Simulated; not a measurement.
`CB(Cl)O[SiH3]` + `N=C=O` → `CB(Cl)N=C=O` + silanol at 400 K and 1 bar (ligand exchange at a B–O bond).

Program: an electronic-structure code. Geometries: PBE0-D4/def2-TZVP. ΔE: electronic, gas phase. CBS: MP2 limit from def2 TZ/QZ plus the TZ coupled-cluster correction, frozen cores. This one scheme is used for every species. Each species was taken in one conformer, which may not be the lowest.

| species | CCSD(T)/CBS energy (Eh) | H − E (kJ/mol) | S (J/(mol·K)) |
| --- | --- | --- | --- |
| `CB(Cl)O[SiH3]` | -890.63314 | 224.9 | 401.5 |
| `N=C=O` | -168.51995 | 72.4 | 252.4 |
| `CB(Cl)N=C=O` | -692.44878 | 178.6 | 394.3 |
| `O[SiH3]` | -366.69042 | 120.0 | 276.4 |

H − E and S are ideal-gas, rigid-rotor, harmonic terms from PBE0-D4/def2-TZVP, for one conformer and one mirror image of each species. 1 Eh = 2625.50 kJ/mol, R = 8.31446 J/(mol·K).

**Question.** By hand: ΔE, ΔH, ΔS and ΔG.

**Answer.** ΔE = (-692.44878) + (-366.69042) − (-890.63314) − (-168.51995) = 0.01389 Eh = 36.5 kJ/mol. Δ(H − E) = 178.6 + 120.0 − 224.9 − 72.4 = 1.3, so ΔH = 37.8 kJ/mol. ΔS = 394.3 + 276.4 − 401.5 − 252.4 = 16.8 J/(mol·K). ΔG = 37.8 − 400 × (16.8)/1000 = 31.1 kJ/mol.

**Question.** By hand: the equilibrium constant, and the temperature at which ΔG would vanish if ΔH and ΔS stayed fixed.

**Answer.** log₁₀ K = −ΔG/(RT ln 10) = -4.1. ΔG = 0 at ΔH/ΔS = 2250 K, though so small a ΔS makes that figure unsure.

ΔH outweighs TΔS. A doubt of 5 kJ/mol in ΔE shifts log₁₀ K by 0.7 here. Other conformers and mirror images would add mixing entropy, several J/(mol·K) or more a flexible species. Modes under 60 cm⁻¹, often nearly free rotors, make the harmonic entropy too high. These are equilibria of isolated gas molecules and say nothing of rates. Largest T1 diagnostic: 0.018 (customary marks: 0.02 for closed shells, 0.045 for open ones).

Wall-clock times of runs on species here (4 to 11 atoms): PBE0-D4/def2-TZVP relaxation (4 runs), 6 s to 2.7 min each; PBE0-D4/def2-TZVP vibrational analysis (4 runs), 16 s to 2.5 min each. They ran on 2 to 4 threads of Arm Neoverse V1 (where recorded). Some hosts were shared with other jobs. The program was a development build.
